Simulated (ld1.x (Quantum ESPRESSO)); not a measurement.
# LDA (PZ) ultrasoft dataset for cerium, fully relativistic all-electron reference.

ld1.x (Quantum ESPRESSO) 7.5 was run on this input:

```
&input
   title='Ce', zed=58., rel=2, dft='PZ', iswitch=3,
   config='[Xe] 4f1 5d0 6s0 6p0', rel_dist='average',
   nld=7, rlderiv=3.50, eminld=-5.0, emaxld=5.0, deld=0.02
 /
 &inputp
   pseudotype=3, tm=.true., lloc=-2, rcloc=1.65,
   nlcc=.true.,
   which_augfun='PSQ', rmatch_augfun_nc=.true.,
   file_pseudopw='Ce.UPF', file_wfcaegen='ae.wfc', file_wfcncgen='nc.wfc', file_beta='beta', file_chi='chi', file_wfcusgen='us.wfc'
 /
8
6S  1  0   0.00   0.00  2.30  3.20  0.0
6S  1  0   0.00   1.50  2.30  3.20  0.0
5P  2  1   6.00   0.00  2.15  2.55  0.0
6P  3  1   0.00   0.00  2.15  2.55  0.0
5D  3  2   0.00   0.00  1.80  2.35  0.0
5D  3  2   0.00   1.60  1.80  2.35  0.0
4F  4  3   1.00   0.00  1.70  1.95  0.0
4F  4  3   0.00   3.20  1.70  1.95  0.0
 &test
   configts(1)='4f1 5p6 5d0 6s0 6p0'
 /
```

Command:

```bash
ld1.x < Ce.in > Ce.out
```

The program printed (shortened: banner, matrices, multipoles, cross overlaps and the repeated all-electron block are left out):

```
Program LD1 v.7.5
     --------------------------- All-electron run ----------------------------

     Ce
     dirac relativistic calculation

     atomic number is 58.00
     dft =PZ   lsd =0 sic =0 latt =0  beta=0.20 tr2=1.0E-14
     Exchange-correlation= PZ
                           (   1   1   0   0   0   0   0)
     mesh =1255 r(mesh) = 100.94310 a.u. xmin = -7.00 dx = 0.01250
     1 Ry =  13.60569312 eV, c = 137.03599908

     n l j   nl                  e(Ry)          e(Ha)          e(eV)
     Spin orbit split results
     1 0 0.5 1S 1( 2.00)     -2956.0060     -1478.0030    -40218.5104
     2 0 0.5 2S 1( 2.00)      -474.6557      -237.3278     -6458.0196
     2 1 0.5 2P 1( 2.00)      -448.4297      -224.2149     -6101.1974
     2 1 1.5 2P 1( 4.00)      -415.6467      -207.8234     -5655.1618
     3 0 0.5 3S 1( 2.00)      -103.5427       -51.7714     -1408.7706
     3 1 0.5 3P 1( 2.00)       -92.4162       -46.2081     -1257.3864
     3 1 1.5 3P 1( 4.00)       -85.9769       -42.9885     -1169.7754
     4 0 0.5 4S 1( 2.00)       -22.3068       -11.1534      -303.5001
     4 1 0.5 4P 1( 2.00)       -18.1748        -9.0874      -247.2804
     4 1 1.5 4P 1( 4.00)       -16.7813        -8.3906      -228.3208
     3 2 1.5 3D 1( 4.00)       -66.4546       -33.2273      -904.1605
     3 2 2.5 3D 1( 6.00)       -65.0702       -32.5351      -885.3252
     5 0 0.5 5S 1( 2.00)        -4.6919        -2.3459       -63.8360
     5 1 0.5 5P 1( 2.00)        -3.5367        -1.7684       -48.1199
     5 1 1.5 5P 1( 4.00)        -3.3204        -1.6602       -45.1766
     4 2 1.5 4D 1( 4.00)        -9.9863        -4.9932      -135.8707
     4 2 2.5 4D 1( 6.00)        -9.7422        -4.8711      -132.5500
     4 3 2.5 4F 1( 0.43)        -2.1433        -1.0716       -29.1609
     4 3 3.5 4F 1( 0.57)        -2.1179        -1.0590       -28.8159
     5 2 1.5 5D 1( 0.00)        -1.7628        -0.8814       -23.9839
     5 2 2.5 5D 1( 0.00)        -1.7390        -0.8695       -23.6608
     6 0 0.5 6S 1( 0.00)        -1.5202        -0.7601       -20.6836
     6 1 0.5 6P 1( 0.00)        -1.2050        -0.6025       -16.3954
     6 1 1.5 6P 1( 0.00)        -1.1591        -0.5795       -15.7701
     Averaged results
     1 0     1S 1( 2.00)     -2956.0060     -1478.0030    -40218.5104
     2 0     2S 1( 2.00)      -474.6557      -237.3278     -6458.0196
     2 1     2P 1( 6.00)      -426.5744      -213.2872     -5803.8404
     3 0     3S 1( 2.00)      -103.5427       -51.7714     -1408.7706
     3 1     3P 1( 6.00)       -88.1233       -44.0617     -1198.9791
     4 0     4S 1( 2.00)       -22.3068       -11.1534      -303.5001
     4 1     4P 1( 6.00)       -17.2458        -8.6229      -234.6407
     3 2     3D 1(10.00)       -65.6240       -32.8120      -892.8593
     5 0     5S 1( 2.00)        -4.6919        -2.3459       -63.8360
     5 1     5P 1( 6.00)        -3.3925        -1.6963       -46.1577
     4 2     4D 1(10.00)        -9.8399        -4.9199      -133.8783
     4 3     4F 1( 1.00)        -2.1288        -1.0644       -28.9638
     5 2     5D 1( 0.00)        -1.7485        -0.8743       -23.7900
     6 0     6S 1( 0.00)        -1.5202        -0.7601       -20.6836
     6 1     6P 1( 0.00)        -1.1744        -0.5872       -15.9785

     final scf error:  4.3E-15 reached in  20 iterations

     Etot =  -17714.500185 Ry,   -8857.250093 Ha, -241018.053349 eV

     Ekin =   19002.241335 Ry,    9501.120667 Ha,  258538.664250 eV
     Encl =  -43067.039201 Ry,  -21533.519601 Ha, -585956.919087 eV
     Eh   =    6755.824382 Ry,    3377.912191 Ha,   91917.673337 eV
     Exc  =    -405.526701 Ry,    -202.763351 Ha,   -5517.471850 eV

     normalization and overlap integrals

     s(1S/1S) =  1.000000  <r> =   0.0246  <r2> =    0.0008  r(max) =   0.0158
     s(2S/2S) =  1.000000  <r> =   0.1048  <r2> =    0.0130  r(max) =   0.0887
     s(2P/2P) =  1.000000  <r> =   0.0880  <r2> =    0.0095  r(max) =   0.0682
     s(2P/2P) =  1.000000  <r> =   0.0942  <r2> =    0.0108  r(max) =   0.0735
     s(3S/3S) =  1.000000  <r> =   0.2787  <r2> =    0.0889  r(max) =   0.2565
     s(3P/3P) =  1.000000  <r> =   0.2683  <r2> =    0.0837  r(max) =   0.2410
     s(3P/3P) =  1.000000  <r> =   0.2805  <r2> =    0.0912  r(max) =   0.2534
     s(4S/4S) =  1.000000  <r> =   0.6376  <r2> =    0.4590  r(max) =   0.5928
     s(4P/4P) =  1.000000  <r> =   0.6562  <r2> =    0.4900  r(max) =   0.6002
     s(4P/4P) =  1.000000  <r> =   0.6838  <r2> =    0.5319  r(max) =   0.6310
     s(3D/3D) =  1.000000  <r> =   0.2515  <r2> =    0.0747  r(max) =   0.2023
     s(3D/3D) =  1.000000  <r> =   0.2553  <r2> =    0.0768  r(max) =   0.2074
     s(5S/5S) =  1.000000  <r> =   1.5007  <r2> =    2.5249  r(max) =   1.3697
     s(5P/5P) =  1.000000  <r> =   1.6649  <r2> =    3.1234  r(max) =   1.4949
     s(5P/5P) =  1.000000  <r> =   1.7378  <r2> =    3.4011  r(max) =   1.5520
     s(4D/4D) =  1.000000  <r> =   0.7389  <r2> =    0.6335  r(max) =   0.6470
     s(4D/4D) =  1.000000  <r> =   0.7487  <r2> =    0.6502  r(max) =   0.6551
     s(4F/4F) =  1.000000  <r> =   1.0524  <r2> =    1.4192  r(max) =   0.7061
     s(4F/4F) =  1.000000  <r> =   1.0615  <r2> =    1.4446  r(max) =   0.7061
     s(5D/5D) =  1.000000  <r> =   2.3151  <r2> =    6.1010  r(max) =   1.9928
     s(5D/5D) =  1.000000  <r> =   2.3429  <r2> =    6.2455  r(max) =   2.0179
     s(6S/6S) =  1.000000  <r> =   3.3364  <r2> =   12.3877  r(max) =   3.1254
     s(6P/6P) =  1.000000  <r> =   3.8037  <r2> =   16.1519  r(max) =   3.5415
     s(6P/6P) =  1.000000  <r> =   3.9334  <r2> =   17.2714  r(max) =   3.6769

     ------------------------ End of All-electron run ------------------------

     --------------------- Generating US pseudopotential ---------------------

      Generating local potential from pseudized AE potential:
      Matching radius rcloc =   1.6500
      Enforcing V''(0)=0 (lloc=-2)

      Local pseudo, rcloc= 1.632 Estimated cut-off energy=    11.73 Ry

      Computing core charge for nlcc:

       r > 1.16 : true rho core
       r < 1.16 : rho core = a sin(br)/r    a=  12.06  b=   2.26

      Integrated core pseudo-charge :   9.19

     Fully relativistic calculation: |psi|^2

     Wfc 6S LC norm =  0.99994467 SC norm =  0.00005324 missing  0.00000209

     Wfc 5P LC norm =  0.99982254 SC norm =  0.00017743 missing  0.00000003

     Wfc 5P LC norm =  0.99983599 SC norm =  0.00016392 missing  0.00000009

     Wfc 6P LC norm =  0.99995515 SC norm =  0.00004447 missing  0.00000038

     Wfc 6P LC norm =  0.99995740 SC norm =  0.00003875 missing  0.00000385

     Wfc 5D LC norm =  0.99990726 SC norm =  0.00009264 missing  0.00000009

     Wfc 5D LC norm =  0.99990928 SC norm =  0.00008948 missing  0.00000125

     Wfc 4F LC norm =  0.99964697 SC norm =  0.00035303 missing  0.00000000

     Wfc 4F LC norm =  0.99965169 SC norm =  0.00034826 missing  0.00000005
      Wfc-us  6S rcutus= 3.205  Estimated cut-off energy=     4.40 Ry
      Wfc-us  6S rcutus= 3.205  Estimated cut-off energy=     9.29 Ry
      Wfc-us  5P rcutus= 2.559  Estimated cut-off energy=    13.11 Ry
      Wfc-us  5P rcutus= 2.559  Estimated cut-off energy=    12.99 Ry
      Wfc-us  6P rcutus= 2.559  Estimated cut-off energy=    24.47 Ry
      Wfc-us  6P rcutus= 2.559  Estimated cut-off energy=    24.02 Ry
      Wfc-us  5D rcutus= 2.374  Estimated cut-off energy=    20.23 Ry
      Wfc-us  5D rcutus= 2.374  Estimated cut-off energy=    20.19 Ry
      Wfc-us  5D rcutus= 2.374  Estimated cut-off energy=    35.88 Ry
      Wfc-us  5D rcutus= 2.374  Estimated cut-off energy=    35.58 Ry
      Wfc-us  4F rcutus= 1.944  Estimated cut-off energy=    42.56 Ry
      Wfc-us  4F rcutus= 1.944  Estimated cut-off energy=    42.53 Ry
      Wfc-us  4F rcutus= 1.944  Estimated cut-off energy=    42.57 Ry
      Wfc-us  4F rcutus= 1.944  Estimated cut-off energy=    42.51 Ry

     Q pseudized with Bessel functions
     Expected ecutrho=     203.3056 due to l1=  3   l2=  3

     ------------------- End of pseudopotential generation -------------------

     Computing logarithmic derivative in   3.51953
     Computing logarithmic derivative in   3.51953
     Computing the partial wave expansion
     R is outside the sphere for l=    0 j= 0.50
     R is outside the sphere for l=    0 j= 0.50
     R is outside the sphere for l=    1 j= 0.50
     R is outside the sphere for l=    1 j= 0.50
     R is outside the sphere for l=    1 j= 1.50
     R is outside the sphere for l=    1 j= 1.50
     R is outside the sphere for l=    2 j= 1.50
     R is outside the sphere for l=    2 j= 1.50
     R is outside the sphere for l=    2 j= 2.50
     R is outside the sphere for l=    2 j= 2.50
     R is outside the sphere for l=    3 j= 2.50
     R is outside the sphere for l=    3 j= 2.50
     R is outside the sphere for l=    3 j= 3.50
     R is outside the sphere for l=    3 j= 3.50

     ---------------------- Testing the pseudopotential ----------------------

     Ce
     dirac relativistic calculation

     atomic number is 58.00   valence charge is 10.00
     dft =PZ   lsd =0 sic =0 latt =0  beta=0.20 tr2=1.0E-14
     mesh =1255 r(mesh) = 100.94310 xmin = -7.00 dx = 0.01250

     n l  j  nl             e AE (Ry)       e PS (Ry)    De AE-PS (Ry)
     4 3 2.5 4F   1( 0.43)       -2.14329       -2.14329       -0.00000
     4 3 3.5 4F   1( 0.57)       -2.11793       -2.11793        0.00000
     2 1 0.5 5P   1( 2.00)       -3.53675       -3.53675       -0.00000
     2 1 1.5 5P   1( 4.00)       -3.32042       -3.32042        0.00000
     3 2 1.5 5D   1( 0.00)       -1.76279       -1.76278       -0.00000
     3 2 2.5 5D   1( 0.00)       -1.73904       -1.73904        0.00000
     1 0 0.5 6S   1( 0.00)       -1.52022       -1.52022        0.00000
     3 1 0.5 6P   1( 0.00)       -1.20504       -1.20504       -0.00001
     3 1 1.5 6P   1( 0.00)       -1.15908       -1.15908       -0.00000

     eps = 1.3E-15  iter =  3

     Etot =  -17714.500185 Ry,   -8857.250093 Ha, -241018.053349 eV
     Etotps =   -61.629354 Ry,     -30.814677 Ha,    -838.510072 eV

     Ekin =      15.847964 Ry,       7.923982 Ha,     215.622532 eV
     Encl =     -91.622278 Ry,     -45.811139 Ha,   -1246.584597 eV
     Ehrt =      26.897618 Ry,      13.448809 Ha,     365.960737 eV
     Ecxc =     -21.966939 Ry,     -10.983469 Ha,    -298.875428 eV
     (Ecc =     -13.180295 Ry,      -6.590147 Ha,    -179.327046 eV)
     Epseu=       9.214281 Ry,       4.607141 Ha,     125.366684 eV

     ---------------------- End of pseudopotential test ----------------------
```

Note: ghost state, extra bound levels that the all-electron valence spectrum of the same l lacks: s at -55.2 eV (d3/2, d5/2 not tested). A true bound ghost makes a file unfit for plane-wave use. Its overlap operator is not positive definite in a basis up to 400 Ry (lowest eigenvalue d3/2 -0.14, d5/2 -0.71), so the file is unfit for use: the generalised eigenproblem breaks down once the basis is large enough, and its test numbers describe a broken file.

Generation and configuration tests took about 5.7 s on one core of a shared server CPU.
